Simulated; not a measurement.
No, configuration [Rn] 5f14 7s2. Method: scalar-relativistic Kohn-Sham, PBEsol, spin-polarised, spherical densities, finite nucleus; Fermi nuclear charge, rms radius 5.9 fm (estimated from 0.836 A^(1/3) + 0.57 fm); computed with a radial shooting solver on a logarithmic mesh with Libxc functionals.

Normalised radial functions P(r) = r R(r), r in bohr:

```
   r/bohr * 6p, o 7s (the largest magnitude, 0.902, reaches the edge; | marks zero, & curves that meet)
0.0009338                             *o
 0.001296                             *o
 0.001785                             *o
 0.002458                             *o
 0.003386                             |&
 0.004662                             |&
 0.006472                             |o*
 0.008913                             |o*
  0.01227                             o  *
   0.0169                            o|    *
  0.02328                           o |    *
  0.03206                           o |    *
   0.0445                            o| *
  0.06129                          *  |o
   0.0844                      *      | o
   0.1162                       *     | o
   0.1601                           o |  *
   0.2222                          o  |         *
    0.306                             o   *
   0.4214                  *          |    o
   0.5803                 *           | o
   0.7991                       o     |     *
    1.109                      o      |                        *
    1.528                             | o                        *
    2.104                             |           o    *
    2.897                             |      *         o
     3.99                             | *            o
    5.539                             *        o
    7.628                             *   o
     10.5                             *o
```

6p: eigenvalue -25.715 eV, 4 radial nodes at r = 0.0517, 0.147, 0.332, 0.735 bohr, <r> = 1.57 bohr, 90 % of the charge inside 2.29 bohr. 7s: eigenvalue -4.144 eV, 6 radial nodes at r = 0.0126, 0.0533, 0.137, 0.299, 0.622, 1.45 bohr, <r> = 3.75 bohr, 90 % of the charge inside 5.59 bohr.

Time and hardware: the run behind this took 0.5 s of wall time on one thread (processor not recorded).
